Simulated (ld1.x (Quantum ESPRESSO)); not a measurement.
# C: PAW pseudisation with BLYP, scalar-relativistic reference atom.

carbon, PAW, made with ld1.x (Quantum ESPRESSO) 7.5 (BLYP, scalar-relativistic). Core none, reference 1s2 2s1.75 2p2.25. Waves: 1s (bound): rcut 0.40, rcutus 0.50 bohr; 2s (bound): rcut 0.40, rcutus 0.50 bohr; 2p (bound): rcut 2.00, rcutus 2.30 bohr; 2p channel at 1.5 Ry: rcut 2.00, rcutus 2.30 bohr; 3d channel at 0.05 Ry: rcut 1.55, rcutus 2.15 bohr; 3d channel at 0.45 Ry: rcut 1.55, rcutus 2.15 bohr. Local part: all-electron potential smoothed inside 0.75 bohr (lloc = -1). Core correction: none. Augmentation charge: GAUSS, radius 0.30 bohr.

Calculated quality:

| Quantity | Value |
| --- | --- |
| Largest excitation error | -4754 meV (all-electron minus pseudo) for 1s1 2s2 2p2, out of 7 test configurations |
| Lowest eigenvalue of the overlap operator | -163.20 (d channel); it is negative, so in a basis up to 400 Ry S is not positive definite and the file is unfit for use |

The ghost test of this file was not conclusive. Its overlap operator is not positive definite in a basis up to 400 Ry (lowest eigenvalue p -101.68, d -163.20), so the file is unfit for use: the generalised eigenproblem breaks down once the basis is large enough, and its test numbers describe a broken file.

Generation and tests took about 1.6 s on one core of a shared server CPU.
